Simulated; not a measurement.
Reactions of `NC(N)(N)[SiH3]`.

Isolated molecules relaxed with PBE0-D4/def2-TZVP; ΔE leaves out vibrations. CCSD(T)/CBS is the MP2 limit (def2-TZVPP, def2-QZVPP) plus CCSD(T) − MP2 in def2-TZVPP, frozen cores. This one scheme is used for every species. For Se outer-core shells are correlated without core-valence functions, which leaves a few kJ/mol of doubt a bond. Scalar relativity is left out up to krypton. One conformer a species, not always the lowest.

Question: Order these by ΔE at CCSD(T)/CBS, lowest first. (An estimate is asked.)
A. `NC(N)(N)[SiH3]` + `O[SiH2][SiH2]S` → `O[SiH2][SiH]([SiH3])S` + `NC(N)N`
B. `NC(N)(N)[SiH3]` + `OCO` → `OCO[SiH3]` + `NC(N)N`
C. `NC(N)(N)[SiH3]` + `C[SeH]` → `C[Se][SiH3]` + `NC(N)N`
D. `NC(N)(N)[SiH3]` + `BN[SiH2]Cl` → `BN([SiH3])[SiH2]Cl` + `NC(N)N`

Answer: B (-106.6 kJ/mol), C (-93.9 kJ/mol), D (-74.0 kJ/mol), A (-40.4 kJ/mol).

Largest T1 diagnostic: 0.013, for `O[SiH2][SiH]([SiH3])S`.

Wall times of runs on species here: CCSD(T)/def2-TZVPP single point (10 runs), 12 s to 16 min each. They ran on 2 to 4 threads of various AMD EPYC, Arm Neoverse and Intel Xeon processors (where recorded). Some shared hosts; development build.
